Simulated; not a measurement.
Relaxation of [GeH2]+ (start shape: linear). Method: frozen-core CCSD(T)/def2-TZVP, unrestricted.

Input:
```yaml
crystal:
  periodic: [false, false, false]
  atoms:
    - { symbol: Ge, position_ang: [0.0, 0.0, 0.0] }
    - { symbol: H, position_ang: [0.0, 0.0, 1.5684] }
    - { symbol: H, position_ang: [0.0, 0.0, -1.5684] }
basis:
  gaussian: { orbitals: def2-TZVP }
correlation:
  method: ccsd_t
scf:
  omitted_lower_state_checks: [cluster_reference, increment]
total_charge: 1
magnetization:
  spin_polarized: true
  initial_magnetization: 1
relax:
  f_tol: 0.004
  max_steps: 150
  escape_saddle: false
```

Output:

```
[...]
perturbative tasks: 0 of 3136
perturbative tasks: 157 of 3136
perturbative tasks: 314 of 3136
perturbative tasks: 471 of 3136
perturbative tasks: 628 of 3136
perturbative tasks: 785 of 3136
perturbative tasks: 942 of 3136
perturbative tasks: 1099 of 3136
perturbative tasks: 1256 of 3136
perturbative tasks: 1413 of 3136
perturbative tasks: 1570 of 3136
perturbative tasks: 1727 of 3136
perturbative tasks: 1884 of 3136
perturbative tasks: 2041 of 3136
perturbative tasks: 2198 of 3136
perturbative tasks: 2355 of 3136
perturbative tasks: 2512 of 3136
perturbative tasks: 2669 of 3136
perturbative tasks: 2826 of 3136
perturbative tasks: 2983 of 3136
perturbative correction -0.17828038 eV, -0.0065516831 hartree
the calculation of the forces begins
relax step   2: F+E_penalty+E_count = -56500.95019464 eV  Δ(F+E_penalty+E_count) = -5.121e-2 eV  max|allowed force component| = 1.109e-1 eV/Å  Δτ_max = 0.0506 Å  (32 SCF iters, accepted)
these checks for a lower state are left out or cut short: starts, cluster_reference, orbital_swaps, neighbouring_geometries, increment
integrals: 0.04 GiB planned
442 factors; integrals over basis functions are off by at most 2.3e-4 eV
mean field: 0.12 GiB planned
mean field -56494.83238988 eV, -2076.1467967554 hartree, gradient 6.5e-7 eV, S^2 0.773283; 0 other end points of the search recorded, 0 dependent functions left out
9 core orbitals not correlated
reference -56494.83238988 eV, -2076.1467967554 hartree; 8, 7 occupied and 43, 44 virtual orbitals, 442 factors
densities: 0.22 GiB planned
second order -5.57784693 eV of doubles, -0.00000000 eV of singles
coupled cluster: 0.18 GiB planned
cycle   1  -5.62826458 eV  change   -5.0e-2 eV  update   6.7e-2  0.07 s
cycle   2  -5.90114553 eV  change   -2.7e-1 eV  update   2.5e-2  0.07 s
cycle   3  -5.93850149 eV  change   -3.7e-2 eV  update   1.2e-2  0.07 s
cycle   4  -5.93937471 eV  change   -8.7e-4 eV  update   3.8e-3  0.07 s
cycle   5  -5.94090080 eV  change   -1.5e-3 eV  update   8.4e-4  0.07 s
cycle   6  -5.94072858 eV  change    1.7e-4 eV  update   2.6e-4  0.07 s
cycle   7  -5.94071228 eV  change    1.6e-5 eV  update   7.9e-5  0.07 s
cycle   8  -5.94074440 eV  change   -3.2e-5 eV  update   3.2e-5  0.07 s
cycle   9  -5.94074153 eV  change    2.9e-6 eV  update   8.8e-6  0.07 s
cycle  10  -5.94074134 eV  change    1.9e-7 eV  update   1.9e-6  0.07 s
cycle  11  -5.94074172 eV  change   -3.7e-7 eV  update   5.9e-7  0.07 s
perturbative tasks: 0 of 3136
perturbative tasks: 157 of 3136
perturbative tasks: 314 of 3136
perturbative tasks: 471 of 3136
perturbative tasks: 628 of 3136
perturbative tasks: 785 of 3136
perturbative tasks: 942 of 3136
perturbative tasks: 1099 of 3136
perturbative tasks: 1256 of 3136
perturbative tasks: 1413 of 3136
perturbative tasks: 1570 of 3136
perturbative tasks: 1727 of 3136
perturbative tasks: 1884 of 3136
perturbative tasks: 2041 of 3136
perturbative tasks: 2198 of 3136
perturbative tasks: 2355 of 3136
perturbative tasks: 2512 of 3136
perturbative tasks: 2669 of 3136
perturbative tasks: 2826 of 3136
perturbative tasks: 2983 of 3136
perturbative correction -0.17777979 eV, -0.0065332868 hartree
the calculation of the forces begins
relax step   3: F+E_penalty+E_count = -56500.95091139 eV  Δ(F+E_penalty+E_count) = -7.167e-4 eV  max|allowed force component| = 4.123e-3 eV/Å  Δτ_max = 0.0067 Å  (32 SCF iters, accepted)
these checks for a lower state are left out or cut short: starts, cluster_reference, orbital_swaps, neighbouring_geometries, increment
integrals: 0.04 GiB planned
442 factors; integrals over basis functions are off by at most 2.3e-4 eV
mean field: 0.12 GiB planned
mean field -56494.83228709 eV, -2076.1467929778 hartree, gradient 1.5e-6 eV, S^2 0.773295; 0 other end points of the search recorded, 0 dependent functions left out
9 core orbitals not correlated
reference -56494.83228709 eV, -2076.1467929778 hartree; 8, 7 occupied and 43, 44 virtual orbitals, 442 factors
densities: 0.22 GiB planned
second order -5.57783276 eV of doubles, -0.00000000 eV of singles
coupled cluster: 0.18 GiB planned
cycle   1  -5.62829165 eV  change   -5.0e-2 eV  update   6.7e-2  0.07 s
cycle   2  -5.90121481 eV  change   -2.7e-1 eV  update   2.5e-2  0.07 s
cycle   3  -5.93858346 eV  change   -3.7e-2 eV  update   1.2e-2  0.07 s
cycle   4  -5.93946005 eV  change   -8.8e-4 eV  update   3.8e-3  0.08 s
cycle   5  -5.94098720 eV  change   -1.5e-3 eV  update   8.5e-4  0.09 s
cycle   6  -5.94081504 eV  change    1.7e-4 eV  update   2.6e-4  0.07 s
cycle   7  -5.94079870 eV  change    1.6e-5 eV  update   7.9e-5  0.07 s
cycle   8  -5.94083054 eV  change   -3.2e-5 eV  update   3.2e-5  0.07 s
cycle   9  -5.94082759 eV  change    3.0e-6 eV  update   8.8e-6  0.07 s
cycle  10  -5.94082752 eV  change    6.2e-8 eV  update   1.9e-6  0.07 s
cycle  11  -5.94082794 eV  change   -4.1e-7 eV  update   5.9e-7  0.09 s
perturbative tasks: 0 of 3136
perturbative tasks: 157 of 3136
perturbative tasks: 314 of 3136
perturbative tasks: 471 of 3136
perturbative tasks: 628 of 3136
perturbative tasks: 785 of 3136
perturbative tasks: 942 of 3136
perturbative tasks: 1099 of 3136
perturbative tasks: 1256 of 3136
perturbative tasks: 1413 of 3136
perturbative tasks: 1570 of 3136
perturbative tasks: 1727 of 3136
perturbative tasks: 1884 of 3136
perturbative tasks: 2041 of 3136
perturbative tasks: 2198 of 3136
perturbative tasks: 2355 of 3136
perturbative tasks: 2512 of 3136
perturbative tasks: 2669 of 3136
perturbative tasks: 2826 of 3136
perturbative tasks: 2983 of 3136
perturbative correction -0.17779733 eV, -0.0065339312 hartree
the calculation of the forces begins
relax step   4: F+E_penalty+E_count = -56500.95091235 eV  Δ(F+E_penalty+E_count) = -9.655e-7 eV  max|allowed force component| = 7.055e-6 eV/Å  Δτ_max = 0.0002 Å  (22 SCF iters, accepted)
these checks for a lower state are left out or cut short: cluster_reference, increment
integrals: 0.04 GiB planned
442 factors; integrals over basis functions are off by at most 2.3e-4 eV
mean field: 0.12 GiB planned
mean field evaluation 64: about -56494.8323 eV, gradient 1.9e-6 eV
mean field -56494.83228709 eV, -2076.1467929778 hartree, gradient 1.5e-6 eV, S^2 0.773295; 3 other end points of the search recorded, 0 dependent functions left out
9 core orbitals not correlated
reference -56494.83228709 eV, -2076.1467929778 hartree; 8, 7 occupied and 43, 44 virtual orbitals, 442 factors
densities: 0.22 GiB planned
second order -5.57783276 eV of doubles, -0.00000000 eV of singles
coupled cluster: 0.18 GiB planned
cycle   1  -5.62829165 eV  change   -5.0e-2 eV  update   6.7e-2  0.07 s
cycle   2  -5.90121481 eV  change   -2.7e-1 eV  update   2.5e-2  0.07 s
cycle   3  -5.93858346 eV  change   -3.7e-2 eV  update   1.2e-2  0.07 s
cycle   4  -5.93946005 eV  change   -8.8e-4 eV  update   3.8e-3  0.07 s
cycle   5  -5.94098720 eV  change   -1.5e-3 eV  update   8.5e-4  0.07 s
cycle   6  -5.94081504 eV  change    1.7e-4 eV  update   2.6e-4  0.07 s
cycle   7  -5.94079870 eV  change    1.6e-5 eV  update   7.9e-5  0.07 s
cycle   8  -5.94083054 eV  change   -3.2e-5 eV  update   3.2e-5  0.07 s
cycle   9  -5.94082759 eV  change    3.0e-6 eV  update   8.8e-6  0.07 s
cycle  10  -5.94082752 eV  change    6.2e-8 eV  update   1.9e-6  0.07 s
cycle  11  -5.94082792 eV  change   -3.9e-7 eV  update   5.9e-7  0.07 s
perturbative tasks: 0 of 3136
perturbative tasks: 157 of 3136
perturbative tasks: 314 of 3136
perturbative tasks: 471 of 3136
perturbative tasks: 628 of 3136
perturbative tasks: 785 of 3136
perturbative tasks: 942 of 3136
perturbative tasks: 1099 of 3136
perturbative tasks: 1256 of 3136
perturbative tasks: 1413 of 3136
perturbative tasks: 1570 of 3136
perturbative tasks: 1727 of 3136
perturbative tasks: 1884 of 3136
perturbative tasks: 2041 of 3136
perturbative tasks: 2198 of 3136
perturbative tasks: 2355 of 3136
perturbative tasks: 2512 of 3136
perturbative tasks: 2669 of 3136
perturbative tasks: 2826 of 3136
perturbative tasks: 2983 of 3136
perturbative correction -0.17779733 eV, -0.0065339312 hartree
the calculation of the forces begins
Total energy: -56500.95091233 eV, -2076.3716483082 hartree
Atom 0 at     0.000000    -0.000000    -0.000000 Å, force    -0.000000    -0.000000     0.000000 eV/Å
Atom 1 at    -0.000000     0.000000     1.511343 Å, force     0.000000    -0.000000    -0.000007 eV/Å
Atom 2 at    -0.000000     0.000000    -1.511343 Å, force    -0.000000     0.000000     0.000007 eV/Å
Dipole moment:     0.000000     0.000000    -0.000000 e Å
Checks for a lower state left out: cluster_reference, increment
```

Vibrations at the relaxed geometry, end of the output:

```
perturbative tasks: 1884 of 3136
perturbative tasks: 2041 of 3136
perturbative tasks: 2198 of 3136
perturbative tasks: 2355 of 3136
perturbative tasks: 2512 of 3136
perturbative tasks: 2669 of 3136
perturbative tasks: 2826 of 3136
perturbative tasks: 2983 of 3136
perturbative correction -0.17770466 eV, -0.0065305259 hartree
the calculation of the forces begins
mean field evaluation 192: about -56494.8328 eV, gradient 9.4e-7 eV
WARN: phonons: modes at or below zero, which the zero-point energy, F, S and C_V leave out: 1, the lowest at -1295.46 cm⁻¹ …
Total energy: -56500.95091153 eV, -2076.3716482786 hartree
Atom 0 at     0.000000     0.000000     0.000000 Å, force     0.000000    -0.000000     0.000000 eV/Å
Atom 1 at     0.000000     0.000000     1.511343 Å, force    -0.000000    -0.000000     0.000000 eV/Å
Atom 2 at     0.000000     0.000000    -1.511343 Å, force    -0.000000    -0.000000    -0.000000 eV/Å
Dipole moment:     0.000000     0.000000     0.000000 e Å
Vibrations: -1295.46 686.11 2172.78 2296.62 cm⁻¹, zero-point energy 0.319601 eV
Checks for a lower state left out: cluster_reference, increment
```

Outcome: the intended bonds are there, in a shape that is linear; first-order saddle, 1295i cm⁻¹. This linear structure has bending modes that are not degenerate, as happens for one component of a Π or Δ state; one real determinant describes such a state only in part. The multiplicity was held at 2; other spin states were not compared, and one may lie lower. The symmetry of the start probably held the run here. Following the imaginary mode down leads 20.1 kcal/mol lower, to a minimum (same bonds, bent, 121°; C2v). <S²> of the reference = 0.77 at the linear structure (0.76 at the bent minimum). Bonds are judged by distance (1.2 times the sum of covalent radii, 1.32 for bridging hydrogen, 1.5 where pieces are held stiffly; atoms across a flat four-ring of two O, N, S or halogen bridges, and doubly bridged s-block atoms, are not joined).
